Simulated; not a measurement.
Consider the formal exchange of groups at a B–C bond: `C#CBCO` + `CNP` → `C#CBP` + `CNCO`.

Computed with an electronic-structure code on PBE0-D4/def2-TZVP structures; ΔE is electronic, products minus reactants. CCSD(T)/CBS adds triple-zeta CCSD(T) − MP2 to the extrapolated MP2 energy (def2 sets, frozen cores). Functionals use def2-TZVPP. B3LYP here is the variant with VWN-RPA as its local correlation; programs differ in this. Each species was taken in one conformer, which may not be the lowest.

```
 species  B3LYP energy (Eh)
`C#CBCO`         -217.41790
   `CNP`         -437.88250
 `C#CBP`         -444.82492
  `CNCO`         -210.48024
```

**Question.** Work out ΔE.

**Answer.** ΔE = (-444.82492) + (-210.48024) − (-217.41790) − (-437.88250) = -0.00476 Eh = -3.0 kcal/mol. CCSD(T)/CBS gives -3.3 kcal/mol.

**Question.** What do rigid-rotor, harmonic-oscillator terms from PBE0-D4/def2-TZVP frequencies (298.15 K, 1 bar) make of the CCSD(T)/CBS value? (An estimate is asked.)

**Answer.** Computed: ΔZPE = +1.4 kcal/mol, ΔH = -2.2 kcal/mol, ΔS = -11 J/(mol·K), ΔG = -1.4 kcal/mol.

Largest T1 diagnostic among the species: 0.017.

At CCSD(T), def2-SVP lies −6.3 kcal/mol from the extrapolated value and def2-TZVPP −1.0 kcal/mol. In def2-TZVPP, CCSD(T) changes the Hartree–Fock value by −2.7 kcal/mol (the triples alone add −0.7 kcal/mol) and MP2 changes it by −2.0 kcal/mol.

Wall times of runs on species here (8 to 11 atoms): PBE0-D4/def2-TZVPP single point (4 runs), 1.7 to 3.7 s each; CCSD(T)/def2-SVP single point (4 runs), 1.1 to 6 s each; CCSD(T)/def2-TZVPP single point (4 runs), 19 s to 2.5 min each; PBE0-D4/def2-TZVP vibrational analysis (4 runs), 58 s to 3 min each. They ran on 2 threads of Arm Neoverse V1 or Intel Xeon Platinum 8488C. The hosts were shared, so the times are rough. The program was a development build.
